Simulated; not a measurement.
Br33+, 2 electrons, occupied as [He] (the NIST ground configuration).

Method: scalar-relativistic Kohn-Sham, PBEsol, spin-unpolarised, spherical densities, point nucleus; computed with a radial shooting solver on a logarithmic mesh with Libxc functionals.

Energy parts (eV):
| part | energy |
|---|---|
| total | -33253.748 |
| kinetic | 34377.578 |
| electron-nucleus | -68269.768 |
| Hartree | 1206.304 |
| exchange-correlation | -567.861 |

Orbitals (lengths in bohr, moments of r in powers of bohr; r(90%) holds 90 % of the orbital's charge):
orbital	occ.	eigenvalue (eV)	r(90%)
1s	2	-16105.92	0.0758

The highest occupied level is 1s at -16105.9 eV. Summed over all electrons, <r^2> = 0.004837 bohr^2, which gives a Langevin (diamagnetic) susceptibility term of -0.00383 x 10^-6 cm^3/mol. The density falls to 0.001 e/bohr^3 at r = 0.25 bohr. For comparison, the ionisation energy in NIST's Atomic Spectra Database is 16317.0 eV (theoretical). In exact Kohn-Sham theory the highest level is minus the ionisation energy, but local and semilocal functionals leave it too shallow, through self-interaction and a potential that decays too fast; potentials with the right tail come closer.

Time and hardware: the calculation behind this took 0.02 s (wall time) on one thread of Arm Neoverse V2. The host was shared with other jobs.
